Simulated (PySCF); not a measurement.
Highest harmonic wavenumber (cm⁻¹) of eight silicon and germanium compounds: PBE-D3(BJ) beside B3LYP-D3(BJ), computed with PySCF for isolated molecules in the bases named; differences from unrounded values. The eight are the first of their class met in an unordered collection, after screening for sound electronic states; none was chosen by its value. Each level has its own optimised geometry.

```
molecule                                                  basis  B3LYP-D3(BJ)  PBE-D3(BJ)  difference
-----------------------------------------------------  --------  ------------  ----------  ----------
C4H9NSi, SMILES C#C[Si@H](C)NC                         def2-SVP          3590        3511         -79
Si(F)(OH)2(NH2) (FH4NO2Si), SMILES O[Si](F)(N)O        def2-SVP          3878        3769        -110
C3H11FSi2, SMILES CC(C)[SiH2][SiH2]F                   def2-SVP          3115        3059         -56
C4H9NSi, SMILES C#CCC[SiH2]N                           def2-SVP          3661        3581         -80
Si(Br)(Me)(OH)2 (CH₅BrO₂Si), SMILES Br[Si](O)(C)O      def2-SVP          3882        3767        -114
silylmethoxysilane (CH8OSi2), SMILES C([SiH3])O[SiH3]  def2-SVP          3054        2990         -65
C3H6Cl2Si, SMILES [SiH](/C=C/C)(Cl)Cl                  def2-SVP          3137        3078         -59
C₃H₁₂OSi₂, SMILES C[SiH2]CO[SiH2]C                     def2-SVP          3133        3087         -46
```

PBE-D3(BJ) lies below B3LYP-D3(BJ) in 8 and above it in 0 of the eight; the mean signed difference is -76 and the largest -114 cm⁻¹.
